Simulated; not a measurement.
No XVIII, configuration [Hg] 5f5. Method: scalar-relativistic Kohn-Sham, LB94 model potential, spin-polarised, spherical densities, finite nucleus; open shells are filled with parallel spins first (spin-orbit coupling, left out, can overturn this in heavy ions); Fermi nuclear charge, rms radius 5.9 fm (estimated from 0.836 A^(1/3) + 0.57 fm); computed with a radial shooting solver on a logarithmic mesh with Libxc functionals.

Normalised radial functions P(r) = r R(r), r in bohr:

```
   r/bohr * 5p down (the largest magnitude, 1.45, reaches the edge; | marks zero)
0.0006522                             *
0.0008561                             *
 0.001133                             *
 0.001499                             *
 0.001983                             *
 0.002603                             |*
 0.003444                             |*
 0.004557                             | *
 0.006029                             | *
 0.007914                             |   *
  0.01047                             |    *
  0.01385                             |      *
  0.01819                             |       *
  0.02406                             |        *
  0.03184                             |       *
  0.04212                             |    *
  0.05529                           * |
  0.07316                    *        |
   0.0968                 *           |
   0.1281                      *      |
   0.1681                             |      *
   0.2224                             |                *
   0.2943                             |          *
   0.3894                   *         |
   0.5111  *                          |
   0.6763  *                          |
   0.8948               *             |
    1.175                        *    |
    1.554                            *|
    2.056                             *
    2.721                             *
```

5p down: eigenvalue -662.70 eV, 3 radial nodes at r = 0.0518, 0.148, 0.344 bohr, <r> = 0.608 bohr, 90 % of the charge inside 0.859 bohr.

Cost: the run behind this needed 0.31 s on one thread (processor not recorded).
